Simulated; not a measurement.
Results of a calculation; reference values are marked as such.
Species: the boron ion B3+. Configuration: [He]. Level of theory: scalar-relativistic Kohn-Sham, LDA (Slater exchange, VWN5 correlation), spin-unpolarised, spherical densities, point nucleus (a radial shooting solver on a logarithmic mesh with Libxc functionals).

Normalised radial functions P(r) = r R(r), r in bohr:

r	1s
0.0109	0.2147
0.01269	0.2477
0.01477	0.2854
0.01733	0.3306
0.02018	0.3794
0.02349	0.4345
0.02735	0.4961
0.03209	0.5686
0.03736	0.6447
0.04349	0.7280
0.05104	0.8229
0.05942	0.9191
0.06917	1.0196
0.08118	1.1279
0.0945	1.2299
0.11	1.3274
0.1281	1.4155
0.1503	1.4920
0.175	1.5431
0.2037	1.5668
0.239	1.5561
0.2783	1.5077
0.324	1.4203
0.3802	1.2877
0.4426	1.1287
0.5152	0.9472
0.5998	0.7557
0.7039	0.5592
0.8195	0.3917
0.954	0.2534
1.119	0.1449
1.303	0.0764

1s: eigenvalue -229.21 eV, 0 radial nodes, <r> = 0.328 bohr, 90 % of the charge inside 0.590 bohr.

Timing: the run behind this took 0.02 s (wall time) on one thread (processor not recorded).
